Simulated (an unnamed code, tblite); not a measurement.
Cost and result up the ladder for trans-Ru(SnMe3)2(CO)4 (C₁₀H₁₈O₄RuSn₂) (35 atoms). Total charge 0; singlet. Geometry: PBE-D4/def2-SVP.

```xyz
35

Ru   -0.004   -0.006   -0.006
Sn   -1.632   -0.806    2.047
C    -1.157    0.290    3.876
C    -3.739   -0.475    1.572
C    -1.347   -2.935    2.446
H    -1.821   -0.047    4.697
H    -1.299    1.377    3.721
H    -0.105    0.105    4.166
H    -3.927    0.600    1.386
H    -4.020   -1.048    0.667
H    -4.367   -0.810    2.421
H    -1.591   -3.530    1.545
H    -0.294   -3.130    2.729
H    -2.007   -3.253    3.277
Sn    1.631    0.804   -2.048
C     1.234    2.896   -2.537
C     3.738    0.622   -1.499
C     1.280   -0.387   -3.846
H     1.894    3.220   -3.366
H     1.425    3.537   -1.654
H     0.179    3.020   -2.848
H     3.956    1.250   -0.614
H     3.984   -0.431   -1.260
H     4.372    0.957   -2.343
H     1.483   -1.457   -3.645
H     0.228   -0.278   -4.173
H     1.948   -0.040   -4.659
C     1.504   -0.720    0.970
O     2.405   -1.150    1.559
C    -1.514    0.706   -0.981
O    -2.415    1.135   -1.571
C     0.251    1.709    0.850
O     0.404    2.739    1.360
C    -0.260   -1.719   -0.863
O    -0.417   -2.747   -1.376
```

The unnamed code on 2 threads of AMD EPYC 7R13 on a shared host and a share (18 GiB) of an NVIDIA H100 80GB HBM3; xTB runs through tblite. Times are rough, summed over both states, and most runs start from the orbitals of an earlier one. B2PLYP/def2-TZVP serves as the yardstick here, not as an exact answer. Differences are given only for rows in sets of like size (and for xTB, whose basis is part of the method), since another set adds its own error. The other state is a triplet at its own geometry.

In the def2 sets Ru, Sn take a core potential; there is no spin–orbit coupling. The xTB rows come from tblite. B3LYP takes the VWN-RPA correlation. Correlated methods freeze 22 core orbitals; core or outer-core shells of Ru, Sn are correlated, in sets that lack core-valence functions. The rows differ in basis, and correlated rows in double-zeta sets carry the largest basis error. Single mean-field runs in def2-TZVP are fitted with def2-universal-jkfit. The name describes the singlet; other states may take another shape.

Run but left out: HF/def2-SVP, MP2/def2-SVP (triplet: ⟨S²⟩ 2.30, where a pure state has 2.00).

Correlated methods converge slowly with the basis, most of all in double-zeta sets.

xTB has no spin-polarisation term.

```
                           level  functions  wall time  triplet − singlet (eV)  difference from B2PLYP/def2-TZVP (eV)                                   remarks
                        GFN2-xTB        101          –                    2.72                                  -0.47                                         –
                        GFN1-xTB        119          –                    2.62                                  -0.57                                         –
                PBE-D4/def2-TZVP        682       13 s                    2.51                                  -0.68                                         –
 PBE0-D4/def2-TZVP (with forces)        682       13 s                    2.94                                  -0.25                                         –
BHLYP-D4/def2-TZVP (with forces)        682       17 s                    3.30                                   0.11                                         –
              B3LYP-D4/def2-TZVP        682       17 s                    2.84                                  -0.35                                         –
             r2SCAN-D4/def2-TZVP        682       19 s                    2.64                                  -0.54                                         –
                RPA@PBE/def2-SVP        369       19 s                    3.13                                      –  test for broken spin undecided (singlet)
                B2PLYP/def2-TZVP        682       26 s                    3.19                                   0.00  test for broken spin undecided (singlet)
```
